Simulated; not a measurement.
Consider the redistribution: `BN=C` + `[NH2][AlH][SiH]([SiH3])Cl` → `C=N[BH][AlH][NH2]` + `[SiH3][SiH2]Cl`.

Program: an electronic-structure code. Geometries: PBE0-D4/def2-TZVP. ΔE: electronic, gas phase. CBS: MP2 limit from def2 TZ/QZ plus the TZ coupled-cluster correction, frozen cores. DFT in def2-TZVPP. B3LYP here is the variant with VWN-RPA as its local correlation; programs differ in this. Each species was taken in one conformer, which may not be the lowest.

`BN=C`:

```xyz
7

B     0.434    0.463   -1.137
N    -0.016   -0.017    0.042
C    -0.430   -0.458    1.126
H    -0.330    0.539   -2.055
H     1.581    0.794   -1.222
H    -0.849    0.205    1.888
H    -0.391   -1.526    1.359
```

`[NH2][AlH][SiH]([SiH3])Cl`:

Cartesian coordinates in Å:
```
N -1.988 0.227 1.319
Al -1.203 -1.261 0.783
Si 0.883 -0.954 -0.476
Si 1.252 1.263 -1.127
Cl 2.452 -1.499 0.795
H -2.830 0.269 1.871
H -1.640 1.157 1.146
H -1.862 -2.649 1.166
H 1.008 -1.821 -1.683
H 1.085 2.161 0.049
H 0.233 1.643 -2.147
H 2.610 1.465 -1.696
```

`C=N[BH][AlH][NH2]`:

```xyz
11

C    -0.573   -1.551    1.561
N    -0.743   -1.191    0.379
B    -0.888   -0.758   -0.883
Al    0.228    0.987   -1.382
N     1.222    1.709   -0.103
H    -1.216   -1.182    2.363
H     0.221   -2.251    1.832
H    -1.616   -1.377   -1.608
H     0.277    1.731   -2.788
H     1.294    1.353    0.837
H     1.795    2.531   -0.208
```

`[SiH3][SiH2]Cl`:

Z-matrix (Å, degrees):
```
Si
Si 1 2.338
H 1 1.486 2 109.6
H 1 1.488 2 109.6 3 119.9
H 1 1.486 2 109.6 3 -120.2
Cl 2 2.065 1 108.7 3 60.2
H 2 1.485 1 111.8 3 -58.6
H 2 1.485 1 111.9 3 179.0
```

| level | ΔE (kcal/mol) | difference from CCSD(T)/CBS |
| --- | --- | --- |
| PBE-D4 | 6.0 | 0.0 |
| r2SCAN-D4 | 5.3 | -0.7 |
| B3LYP-D4 | 6.1 | 0.1 |
| ωB97X-V | 6.6 | 0.6 |
| B2PLYP | 5.5 | -0.5 |
| PBE | 5.4 | -0.6 |
| PBE0 | 6.2 | 0.2 |
| B3LYP | 5.3 | -0.7 |
| MP2/def2-TZVPP | 5.9 | -0.1 |
| SCS-MP2/def2-TZVPP | 6.0 | 0.0 |
| CCSD/def2-TZVPP | 6.2 | 0.2 |
| CCSD(T)/def2-TZVPP | 6.0 | 0.0 |
| HF/def2-QZVPP | 7.0 | 1.0 |
| HF/CBS(def2) | 7.0 | 1.0 |
| MP2/CBS(def2) | 6.0 | 0.0 |
| CCSD/CBS(def2) | 6.3 | 0.3 |
| CCSD(T)/CBS | 6.0 | 0 |

Largest T1 diagnostic among the species: 0.017.

The D4 term adds +0.9 kcal/mol with B3LYP and +0.5 kcal/mol with PBE0; it sums over pairs of atoms, weighted by their polarisabilities, and B3LYP, whose exchange is more repulsive, gets the larger term. In def2-TZVPP, CCSD(T) changes the Hartree–Fock value by −1.3 kcal/mol (the triples alone add −0.3 kcal/mol) and MP2 changes it by −1.3 kcal/mol.

CCSD(T)/CBS has its own doubt, a few kJ/mol and more with outer-core shells, so smaller differences from it don't rank the levels.

Wall-clock times of runs on species here (7 to 12 atoms): PBE-D4/def2-TZVPP single point (4 runs), 1.2 to 2.9 s each; B3LYP-D4/def2-TZVPP single point (4 runs), 1.7 to 6.5 s each; r2SCAN-D4/def2-TZVPP single point (4 runs), 2.4 to 4.9 s each; MP2/def2-QZVPP single point (4 runs), 7.5 to 24 s each; PBE0-D4/def2-TZVP relaxation (4 runs), 8 s to 2.3 min each; PBE0-D4/def2-TZVP vibrational analysis (3 runs), 40 s to 1.9 min each. They ran on 2 to 4 threads of AMD EPYC 7B13 or Arm Neoverse V1 (where recorded). Some hosts were shared, so the times are rough. The program was a development build.
